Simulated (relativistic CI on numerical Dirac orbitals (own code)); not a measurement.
Lr: q coefficients and field-shift factors

Calculated at this level of theory: Dirac-Coulomb-Breit CI, KLI orbitals optimised for each configuration, valence Slater integrals scaled by 0.85, P86 correlation energy added to each configuration, derivatives by finite differences, QED left out (own radial code, finite nucleus).

CI space (outside the closed core [Rn] 5f14): 7s2 7p, 7s2 7d, 7s2 8s, 7s 6d2, 7s 7p2, 7s2 8p, 7s2 8d, 7p 6d2. Levels of other configurations are missing.

With x = (α/α₀)² − 1 an excitation energy changes as ω = ω₀ + qx; K = 2q/ω₀ is the relative enhancement. Terms are leading LS components, so labels can repeat. The field-shift factor is F = δν/δ⟨r²⟩ for the transition from the lowest level.

Lowest level 7s2 7p 2P°_1/2.

```
         Level  ω₀ (cm⁻¹)  q (cm⁻¹)      K  F (GHz/fm²)
7s2 7p 2P°_3/2     7618.0     11160   2.93         -3.8
 7s 7p2 4P_1/2    19732.8     21670    2.2         -121
 7s2 8s 2S_1/2    21209.5      9277  0.875          -10
 7s 7p2 4P_3/2    23753.0     41850   3.52         -207
 7s 6d2 4F_3/2    24120.6     62800   5.21         -247
 7s 6d2 4F_5/2    24679.4     62500   5.07         -244
 7s 6d2 4F_7/2    25578.1     61950   4.84         -238
 7s 6d2 4P_5/2    26254.7     48900   3.73         -214
 7s 6d2 4F_9/2    26943.7     61920    4.6         -232
7s2 8p 2P°_1/2    27077.2      1514  0.112         47.4
7s2 8p 2P°_3/2    28333.6      3566  0.252         44.3
 7s2 7d 2D_3/2    28771.8      8800  0.612         18.8
 7s2 7d 2D_5/2    29086.6      8644  0.594         22.3
```

Correlation outside the listed configurations is missing or only estimated: errors of thousands of cm⁻¹ between configurations and terms are usual at this charge. Rates and lifetimes follow the computed energies and can be off by large factors. The fine structure of a lone outer electron comes out too small, for d and f at times inverted, and misplaced configurations move strength between like terms.
